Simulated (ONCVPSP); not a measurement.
**What one change does to a pseudopotential (Th (Z = 90), ONCV)**

ONCVPSP 4.0.1 input, shortened (lines: element, Z, core and valence counts, functional; n l f; lmax; l rc ep ncon nbas qcut; lloc lpopt rc5 dvloc0; l nproj debl; icmod fcfact rcfact), LDA (Perdew-Wang 92), scalar-relativistic:

```
  Th 90.00   13    4  -001012      upf
    1    0    2.00
    2    0    2.00
    2    1    6.00
    3    0    2.00
    3    1    6.00
    3    2   10.00
    4    0    2.00
    4    1    6.00
    4    2   10.00
    4    3   14.00
    5    0    2.00
    5    1    6.00
    5    2   10.00
    6    0    2.00
    6    1    6.00
    6    2    2.50
    7    0    1.50
    3
    0    2.80    0.00    4    8    4.40
    1    2.95    0.00    3    6    4.50
    2    4.00    0.00    4    9    3.20
    3    3.95    0.13    3    6    2.70
    4    5    2.20    0.00
    0    2    1.00
    1    2    1.70
    2    2    2.70
    3    1    1.30
    0    0.00    0.00
```

In the f channel the program set the typed energies aside and used -0.129 Ha.

Change: s: qcut 5.1.

Cutoffs: the cutoffs (Ha) at which the residual kinetic energy of the hardest occupied pseudo-wave falls to 1 and 0.1 mHa per electron; they do not see the model core or the augmentation charge, which bear on the density cutoff. Errors are all-electron minus pseudo energies relative to the spin-unpolarised reference configuration.

Predict the effect on cutoff, ghosts and configuration errors.

The potential gets harder (6.3 Ha and 8.2 Ha → 7.5 Ha and 9.6 Ha); of the 4 tests that both files solve, the error grows in 0 and shrinks in 1 by more than 15 % and 0.3 meV (median size 7.7 → 7.3 meV); neither file shows a bound ghost. The waves are optimised to have the least kinetic energy above qcut, so the cutoff follows it (qcut²/2 in Ha).

| quantity | base | changed |
| --- | --- | --- |
| cutoff, loose | 6.3 Ha | 7.5 Ha |
| cutoff, tight | 8.2 Ha | 9.6 Ha |
| loose cutoff by channel | s 6.3 Ha, p 4.3 Ha, d 3.7 Ha | s 7.5 Ha, p 4.3 Ha, d 3.7 Ha |
| bound ghosts | none | none |
| GHOST(+) flags under 300 eV | s at 71.5 eV | s at 79.5 eV |
| error for 6s2 6p6 6d2 7s2, meV [ΔE -0.71 eV] | +1.8 | +2.0 |
| error for 6s2 6p6 6d2 7s1, meV [ΔE 6.38 eV] | -0.8 | -0.8 |
| error for 6s2 6p6 6d2 7s0, meV [ΔE 18.86 eV] | -14 | -13 |
| error for 6s1 6p6 6d2 7s2, meV [ΔE 50.47 eV] | -263 | -200 |
| s: phases at 2.83 bohr within 0.05 rad from the reference energy up to (Ha; the scan ends near 5) | 2.0 | 2.4 |
| p: phases at 2.99 bohr within 0.05 rad from the reference energy up to (Ha; the scan ends near 5) | 2.9 | 2.9 |
| d: phases at 4.06 bohr within 0.05 rad from the reference energy up to (Ha; the scan ends near 5) | 0.4 | 0.4 |
| f: phases at 4.01 bohr within 0.05 rad from the reference energy up to (Ha; the scan ends near 5) | -0.0 | -0.0 |

Run times: of two timed runs behind this, the shorter needed 5.8 s of wall time and the longer 5.9 s, on one thread (processor not recorded).
